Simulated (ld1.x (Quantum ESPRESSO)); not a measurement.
**Scattering properties, ultrasoft potential for Sm**

samarium, ultrasoft, made with ld1.x (Quantum ESPRESSO) 7.5 (PBE, scalar-relativistic). Core [Kr], reference 4d10 4f6 5s2 5p6 5d0 6s2 6p0. Waves: 5s (bound): rcut 2.35, rcutus 2.50 bohr; 6s (bound): rcut 2.35, rcutus 2.50 bohr; 5p (bound): rcut 2.20, rcutus 2.30 bohr; 6p (bound, empty): rcut 2.20, rcutus 2.30 bohr; 4d (bound): rcut 0.90, rcutus 1.00 bohr; 5d (bound, empty): rcut 0.90, rcutus 1.00 bohr; 4f (bound): rcut 0.75, rcutus 1.05 bohr; 4f channel at 0.55 Ry: rcut 0.75, rcutus 1.05 bohr. Local part: all-electron potential smoothed inside 0.90 bohr (lloc = -2). Core correction: none. Augmentation charge: PSQ, radius 0.75 bohr.

The phase is arctan(r·u′/u) with u = r·R(r), unwrapped; energies in Ry, scanned from -11 to 5 Ry. A pole is an energy at which the radial function vanishes at the test radius. The pseudo phase is shifted by a multiple of π to meet the all-electron one at the reference energy, and phase errors are pseudo minus all-electron; the curves can meet again beyond the range given. Levels narrower than the energy grid can be missing from the lists of poles.

| channel | radius (bohr) | reference energy (Ry) | poles, all-electron | poles, pseudo | unbroken range about the reference energy with phases within 0.05 rad | phase error 1 Ry above the reference energy (rad) |
| --- | --- | --- | --- | --- | --- | --- |
| s | 2.70 | -0.26 | -3.04, 3.98 | -3.03 | below 0.5 | +0.081 |
| p | 2.70 | -0.09 | -1.36 | -1.36, 0.38 | below 0.3 | -3.100 |
| d | 2.70 | -0.12 | -9.46, 1.11 | -9.46, 1.11 | the whole range | +0.000 |
| f | 2.70 | -0.18 | -0.11, 4.24 | -0.11, 4.24 | the whole range | -0.000 |

The ghost test of this file was not conclusive. Its overlap operator is not positive definite in a basis up to 400 Ry (lowest eigenvalue s -0.09, p -0.03), so the file is unfit for use: the generalised eigenproblem breaks down once the basis is large enough, and its test numbers describe a broken file.

Phases in the d channel:

```json
{"E (Ry)": "-11.00", "all-electron": "1.458", "pseudo": "1.458"}
{"E (Ry)": "-10.52", "all-electron": "1.455", "pseudo": "1.455"}
{"E (Ry)": "-10.04", "all-electron": "1.452", "pseudo": "1.452"}
{"E (Ry)": "-9.56", "all-electron": "1.448", "pseudo": "1.448"}
{"E (Ry)": "-9.08", "all-electron": "-1.696", "pseudo": "-1.696"}
{"E (Ry)": "-8.60", "all-electron": "-1.699", "pseudo": "-1.699"}
{"E (Ry)": "-8.12", "all-electron": "-1.703", "pseudo": "-1.703"}
{"E (Ry)": "-7.64", "all-electron": "-1.708", "pseudo": "-1.708"}
{"E (Ry)": "-7.16", "all-electron": "-1.712", "pseudo": "-1.712"}
{"E (Ry)": "-6.68", "all-electron": "-1.718", "pseudo": "-1.718"}
{"E (Ry)": "-6.20", "all-electron": "-1.724", "pseudo": "-1.724"}
{"E (Ry)": "-5.72", "all-electron": "-1.730", "pseudo": "-1.730"}
{"E (Ry)": "-5.24", "all-electron": "-1.738", "pseudo": "-1.738"}
{"E (Ry)": "-4.76", "all-electron": "-1.747", "pseudo": "-1.747"}
{"E (Ry)": "-4.28", "all-electron": "-1.758", "pseudo": "-1.758"}
{"E (Ry)": "-3.80", "all-electron": "-1.770", "pseudo": "-1.770"}
{"E (Ry)": "-3.32", "all-electron": "-1.787", "pseudo": "-1.787"}
{"E (Ry)": "-2.84", "all-electron": "-1.808", "pseudo": "-1.808"}
{"E (Ry)": "-2.36", "all-electron": "-1.836", "pseudo": "-1.836"}
{"E (Ry)": "-1.88", "all-electron": "-1.878", "pseudo": "-1.878"}
{"E (Ry)": "-1.40", "all-electron": "-1.948", "pseudo": "-1.948"}
{"E (Ry)": "-0.92", "all-electron": "-2.094", "pseudo": "-2.094"}
{"E (Ry)": "-0.44", "all-electron": "-2.571", "pseudo": "-2.570"}
{"E (Ry)": "0.04", "all-electron": "-3.985", "pseudo": "-3.985"}
{"E (Ry)": "0.52", "all-electron": "-4.521", "pseudo": "-4.521"}
{"E (Ry)": "1.00", "all-electron": "-4.687", "pseudo": "-4.687"}
{"E (Ry)": "1.48", "all-electron": "-4.778", "pseudo": "-4.778"}
{"E (Ry)": "1.96", "all-electron": "-4.849", "pseudo": "-4.849"}
{"E (Ry)": "2.44", "all-electron": "-4.925", "pseudo": "-4.925"}
{"E (Ry)": "2.92", "all-electron": "-5.029", "pseudo": "-5.029"}
{"E (Ry)": "3.40", "all-electron": "-5.223", "pseudo": "-5.224"}
{"E (Ry)": "3.88", "all-electron": "-5.738", "pseudo": "-5.742"}
{"E (Ry)": "4.36", "all-electron": "-6.831", "pseudo": "-6.837"}
{"E (Ry)": "4.84", "all-electron": "-7.384", "pseudo": "-7.386"}
```

Timing: the calculation behind this took 2.5 s of wall time on one thread (processor not recorded).
